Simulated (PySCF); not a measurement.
Isomers of C8H18N2, mass 142.147 u with the commonest isotopes. Method: PBE0-D3(BJ)/def2-SVP geometry optimisation, gas phase in PySCF. One conformer each, none proved a minimum here; rigid rotors.

Task: Order these by rotational constant B, largest first.
A. `[CH3:1][CH2:2][C@H:3]([CH3:4])[N:5]([NH:6][CH3:7])[CH:8]1[CH2:9][CH2:10]1` with C1–C2–C3–C4 -171°, C2–C3–N5–N6 69°, C3–N5–N6–C7 -141°, C3–N5–C8–C9 142°
B. `[CH2:1]=[N:2][N:3]([CH2:4][CH2:5][CH3:6])[C:7]([CH3:8])([CH3:9])[CH3:10]` with C1–N2–N3–C4 10°, N2–N3–C4–C5 -88°, N3–C4–C5–C6 176°
C. `[CH3:1]/[C:2](=[N:3]\[N:4]([CH3:5])[CH3:6])[C:7]([CH3:8])([CH3:9])[CH3:10]` with C2–N3–N4–C5 -77°

Result: A (997.0 MHz), B (931.1 MHz), C (798.1 MHz).

Task: Order these by rotational constant A, largest first.
A. `[CH3:1]/[C:2](=[N:3]\[N:4]([CH3:5])[CH3:6])[C:7]([CH3:8])([CH3:9])[CH3:10]` with C2–N3–N4–C5 -77°
B. `[CH3:1][CH2:2][C@H:3]([CH3:4])[N:5]([NH:6][CH3:7])[CH:8]1[CH2:9][CH2:10]1` with C1–C2–C3–C4 -171°, C2–C3–N5–N6 69°, C3–N5–N6–C7 -141°, C3–N5–C8–C9 142°
C. `[CH2:1]=[N:2][N:3]([CH2:4][CH2:5][CH3:6])[C:7]([CH3:8])([CH3:9])[CH3:10]` with C1–N2–N3–C4 10°, N2–N3–C4–C5 -88°, N3–C4–C5–C6 176°

Result: A (2207 MHz), C (1733 MHz), B (1476 MHz).

Task: Order these by out-of-plane moment Σ m c² = (Ia + Ib − Ic)/2, largest first.
A. `[CH3:1][CH2:2][C@H:3]([CH3:4])[N:5]([NH:6][CH3:7])[CH:8]1[CH2:9][CH2:10]1` with C1–C2–C3–C4 -171°, C2–C3–N5–N6 69°, C3–N5–N6–C7 -141°, C3–N5–C8–C9 142°
B. `[CH2:1]=[N:2][N:3]([CH2:4][CH2:5][CH3:6])[C:7]([CH3:8])([CH3:9])[CH3:10]` with C1–N2–N3–C4 10°, N2–N3–C4–C5 -88°, N3–C4–C5–C6 176°
C. `[CH3:1]/[C:2](=[N:3]\[N:4]([CH3:5])[CH3:6])[C:7]([CH3:8])([CH3:9])[CH3:10]` with C2–N3–N4–C5 -77°

Result: A (146.93 u·Å²), C (83.01 u·Å²), B (69.86 u·Å²).

```tsv
SMILES	point group	Ia (u·Å²)	Ib (u·Å²)	Ic (u·Å²)	κ	μa (D)	μb (D)	μc (D)
C=NN(CCC)C(C)(C)C	C1	291.60	542.76	694.64	-0.60	0.73	1.63	0.47
CC[C@H](C)N(NC)C1CC1	C1	342.46	506.89	555.49	-0.69	0.99	0.09	0.73
C/C(=N\N(C)C)C(C)(C)C	C1	228.98	633.24	696.20	-0.90	0.02	1.30	0.11
```

Run times: 3 timed runs behind this (PBE0-D3(BJ)/def2-SVP geometry optimisation; inputs of 28 atoms) took 4.5 to 12 min of wall time each, on one thread of various AMD EPYC and Arm Neoverse processors. The hosts were shared, so the times are rough.
